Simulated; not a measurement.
The same substitution along the group F, Cl, Br.

Calculated with an electronic-structure code (gas phase, PBE0-D4/def2-TZVP geometries, no zero-point term in ΔE). CBS: MP2 limit from def2 TZ/QZ plus the TZ coupled-cluster correction, frozen cores. This one scheme is used for every species. For Br outer-core shells are correlated without core-valence functions, which leaves a few kJ/mol of doubt a bond. Scalar relativity is left out up to krypton. One conformer a species, not always the lowest.

Question: Order these by ΔE at CCSD(T)/CBS, lowest first. (Estimate.)
A. `CCCCF` + `C=CC(=O)O` → `C=CC(=O)OCCCC` + H–F
B. `CCCCCl` + `C=CC(=O)O` → `C=CC(=O)OCCCC` + HCl
C. `CCCCBr` + `C=CC(=O)O` → `C=CC(=O)OCCCC` + HBr

Answer: A (-0.12 eV), B (+0.15 eV), C (+0.26 eV).

Largest T1 diagnostic: 0.015, for `C=CC(=O)O`.

Wall-clock times of runs on species here: PBE0-D4/def2-TZVP vibrational analysis (7 runs), 1.2 s to 3.5 min each. They ran on 2 to 4 threads of various AMD EPYC, Arm Neoverse and Intel Xeon processors (where recorded), plus one NVIDIA H100 GPU for one of the runs. Some shared hosts and GPUs; development build.
